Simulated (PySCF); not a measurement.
# Löwdin shares of the frontier orbitals

Species: C₆H₁₁NSi₂.
Cartesian coordinates in Å at the PBE0-D3(BJ)/def2-SVP level; atoms count from 1:
```
atom  x, y, z in Å
Si1    3.5072   -1.3455   -0.3061
N2     2.1114   -0.4214   -0.7849
Si3    1.2962    0.8632    0.0643
C4    -0.5569    0.5726    0.0174
C5    -1.4661    1.6396    0.0658
C6    -2.8408    1.4103    0.0541
C7    -3.3282    0.1053   -0.0129
C8    -2.4386   -0.9671   -0.0688
C9    -1.0647   -0.7330   -0.0531
H10    3.5846   -1.3224    1.1837
H11    3.3681   -2.7549   -0.7881
H12    4.7993   -0.8174   -0.8516
H13    1.8054   -0.5592   -1.7459
H14    1.8389    0.8450    1.4567
H15    1.5553    2.2204   -0.5173
H16   -1.0964    2.6691    0.1072
H17   -3.5358    2.2530    0.0918
H18   -4.4059   -0.0760   -0.0261
H19   -2.8178   -1.9906   -0.1261
H20   -0.3696   -1.5765   -0.1046
```

The calculation used TDDFT B3LYP/def2-SVPD, vertical, gas phase, core orbitals frozen in the response (PySCF).

Kohn–Sham orbitals with the atoms that hold most of them (Löwdin shares over 4%, at most four atoms; ? is withheld):

```json
{"orbital": "LUMO+2", "ε (eV)": "-0.08", "atoms": "Si1 24%, H13 13%, Si3 12%, N2 9%"}
{"orbital": "LUMO+1", "ε (eV)": "-0.64", "atoms": "C8 19%, C5 18%, C6 17%, C9 17%"}
{"orbital": "LUMO", "ε (eV)": "?", "atoms": "?"}
{"orbital": "HOMO", "ε (eV)": "-7.09", "atoms": "N2 22%, C4 15%, C7 13%, C9 7%"}
{"orbital": "HOMO-1", "ε (eV)": "-7.22", "atoms": "?"}
{"orbital": "HOMO-2", "ε (eV)": "-7.33", "atoms": "N2 30%, C4 13%, C7 10%, Si1 7%"}
{"orbital": "HOMO-3", "ε (eV)": "-8.69", "atoms": "C4 22%, Si3 17%, C9 8%, C5 8%"}
```

Which atoms hold the HOMO-1, and with what shares?

C5 (bonded to 2 C and H) 22%; C8 (bonded to 2 C and H) 22%; C6 (bonded to 2 C and H) 18%; C9 (bonded to 2 C and H) 18%.

Which atoms hold the LUMO, and with what shares?

C4 (bonded to 2 C and Si) 20%; C7 (bonded to 2 C and H) 19%; C9 (bonded to 2 C and H) 11%; C5 (bonded to 2 C and H) 11%.

What is the LUMO energy, and the HOMO–LUMO gap?

ε(LUMO) = -0.95 eV; the gap is 6.14 eV (0.2255 hartree).

How does S1 compare with the orbital gap of 6.14 eV?

S1 is at 5.22 eV (f = 0.0018), 0.91 eV below the gap, made of HOMO-1→LUMO (55%), HOMO→LUMO+1 (32%), HOMO-2→LUMO+1 (11%). Its leading pair isn't HOMO and LUMO; the energies of that pair differ by 6.26 eV. Without the coupling terms of the response equations the lowest excitation would equal the gap.

Next come S2 at 5.44 eV (f 0.023), HOMO→LUMO (66%), HOMO-2→LUMO (31%); S3 at 5.83 eV (f 0.062), HOMO-2→LUMO (50%), HOMO-1→LUMO+1 (24%), HOMO→LUMO (18%); S4 at 5.85 eV (f 0.015), HOMO-2→LUMO+1 (50%), HOMO→LUMO+1 (38%); S5 at 6.08 eV (f 0.0084), HOMO→LUMO+2 (70%), HOMO-2→LUMO+2 (26%).

Löwdin shares depend on the basis, the more so with diffuse functions.

One conformer stands for the species.

The TDDFT B3LYP/def2-SVPD run behind this (20 atoms in its input) needed 7.5 min on one thread of Arm Neoverse V1, with a peak memory of 1.1 GiB. The host was shared, so the time is rough.
